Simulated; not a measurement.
Species: Tb II. Configuration: [Xe] 4f9 5d1 (not the ground configuration). Method: scalar-relativistic Kohn-Sham, r2SCAN, spin-polarised, spherical densities, finite nucleus; open shells are filled with parallel spins first (spin-orbit coupling, left out, can overturn this in heavy ions); meta-GGA in the generalised Kohn-Sham scheme; Fermi nuclear charge, rms radius 5.06 fm; computed with a radial shooting solver on a logarithmic mesh with Libxc functionals.

Radial electron density D(r) = 4 pi r^2 rho(r):

```
   r/bohr * D(r) (the largest magnitude, 116, reaches the edge; | marks zero)
 0.002673 |         *
 0.003112 |           *
 0.003623 |             *
 0.004251 |                 *
 0.004949 |                    *
 0.005808 |                        *
 0.006761 |                            *
 0.007871 |                               *
 0.009237 |                                   *
  0.01075 |                                      *
  0.01252 |                                        *
  0.01469 |                                        *
   0.0171 |                                        *
  0.01991 |                                       *
  0.02336 |                                     *
   0.0272 |                                    *
  0.03166 |                                    *
  0.03716 |                                       *
  0.04326 |                                           *
  0.05036 |                                                 *
   0.0591 |                                                     *
   0.0688 |                                                      *
  0.08009 |                                                   *
  0.09399 |                                              *
   0.1094 |                                         *
   0.1284 |                                         *
   0.1495 |                                            *
    0.174 |                                               *
   0.2042 |                                               *
   0.2377 |                                       *
   0.2768 |                             *
   0.3248 |                     *
   0.3781 |                    *
   0.4402 |                      *
   0.5166 |                        *
   0.6014 |                     *
   0.7001 |                *
   0.8215 |           *
   0.9564 |       *
    1.113 |     *
    1.307 |    *
    1.521 |   *
    1.771 |  *
    2.078 | *
    2.419 |*
    2.839 *
    3.305 *
    3.848 *
    4.515 *
    5.256 *
    6.119 *
    7.181 *
     8.36 *
    9.732 *
    11.42 *
```

D(r) has 4 maxima, at r = 0.0148, 0.0661, 0.186, 0.508 bohr, and minima at 0.0285, 0.121, 0.363 bohr, inside which lie 1.94, 11.14, 29.43 electrons.

The run behind this took 0.34 s of wall time on one thread (processor not recorded).
